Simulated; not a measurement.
Reaction (formal exchange of groups at a C–N bond): `NC(F)([SiH3])[SiH3]` + CH₄ → `CC(F)([SiH3])[SiH3]` + NH₃

Program: an electronic-structure code. Geometries: PBE0-D4/def2-TZVP. ΔE: electronic, gas phase. CBS: MP2 limit from def2 TZ/QZ plus the TZ coupled-cluster correction, frozen cores. This one scheme is used for every species. DFT in def2-TZVPP. Each species was taken in one conformer, which may not be the lowest.

```
              species  PBE energy (Eh)
`NC(F)([SiH3])[SiH3]`       -776.05281
                  CH₄        -40.46430
`CC(F)([SiH3])[SiH3]`       -760.00295
                  NH₃        -56.51059
```

**Question.** Work out ΔE.

**Answer.** ΔE = (-760.00295) + (-56.51059) − (-776.05281) − (-40.46430) = 0.00357 Eh = +9.4 kJ/mol. CCSD(T)/CBS gives -3.3 kJ/mol.

Largest T1 diagnostic among the species: 0.013.

From PBE to PBE0 (25 % exact exchange), in def2-TZVPP and without D4, ΔE moves by −4.6 kJ/mol.

Wall-clock times of runs on species here: CCSD(T)/def2-TZVPP single point (4 runs), 0.55 s to 12 min each. They ran on 2 to 4 threads of various AMD EPYC, Arm Neoverse and Intel Xeon processors (where recorded). Some shared hosts; development build.
